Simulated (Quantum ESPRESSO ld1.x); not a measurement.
One sound ld1.x (Quantum ESPRESSO 7.5) input for the berkelium ion Bk3+ gives E = -32075.860 hartree in 31 iterations:

```
 &input
    zed=97.0,
    iswitch=1,
    rel=1,
    dft='PBE',
    config='[Rn] 5f8',
    prefix='ld1',
    max_out_wfc=37,
    file_charge='ld1.rho',
 /
```

Changed or added lines, one case at a time, and what came of them:

- xmin=-14.0: usable despite the warning. The mesh starts very near the nucleus, where rounding noise provokes warnings (final residual 7e-10); the energy differs from the default mesh by -0.000819 hartree, which is rather the error of the default start.
- noscf=.true.: ran as typed. With noscf the program prints the levels of a bare nucleus, with no screening and no total energy; they are not those of the atom.
- relpert=.true.: refused. The program stops in ld1_readin with "perturbative SO-splitting for AE calculations with rel=0 only": the perturbative correction needs rel = 0.
- config='[Rn] 5f8 7p3': ran as typed. The string holds 97 electrons for Z = 97, so the species has charge 0 and is not the one meant. The run is valid for that other species.
- rel=2 cau_fact=90.93: crashed. The program stops in dirsol with "no classical turning point found": with c below Z the Dirac equation of a point nucleus has no 1s solution.
- config='[Rn] 5f8 7s3': refused. The program stops in el_config with "wrong occupancy:3": an s shell holds at most 2 electrons.
- tr2=1e-2: inaccurate. The cycle stops early, after 8 iterations, and the energy is off by +1.598 hartree against the sound run.
